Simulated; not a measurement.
Trial structure: F2H2OSi2, drawn as O=[Si](F)[SiH2]F.

```xyz
7

F     -1.5533     0.4571     1.4766
O      2.0274     1.2971     0.3268
F      2.1144    -1.4097    -0.3341
Si     1.2667     0.0096    -0.0021
Si    -0.9665     0.0112    -0.0400
H     -1.4509    -1.3356    -0.3773
H     -1.4379     0.9704    -1.0499
```
Charge 0, spin multiplicity 1.

Task: Does this structure survive relaxation with PBE0/def2-TZVP, restricted, and what comes out?

Result: After 18 energy evaluations the energy has fallen by 47.1 kJ/mol and the intended bonds are there. The end point (Cs): minimum.

Final geometry:
Bonds (Å): F1–Si5 1.591, O2–Si4 1.509, F3–Si4 1.587, Si4–Si5 2.351, Si5–H6 1.481, Si5–H7 1.481; angles (°): O2–Si4–F3 125.4, O2–Si4–Si5 128.8, F3–Si4–Si5 105.8, F1–Si5–Si4 108.8, F1–Si5–H6 109.6, F1–Si5–H7 109.6, Si4–Si5–H6 108.9, Si4–Si5–H7 108.8, H6–Si5–H7 111.2.

Another start of this set ends 94.4 kJ/mol lower at this level (F[Si]1(F)O[SiH2]1; Cs). Bonds are judged by distance (1.2 times the sum of covalent radii, 1.32 for bridging hydrogen, 1.5 where pieces are held stiffly; atoms across a flat four-ring of two O, N, S or halogen bridges, and doubly bridged s-block atoms, are not joined).
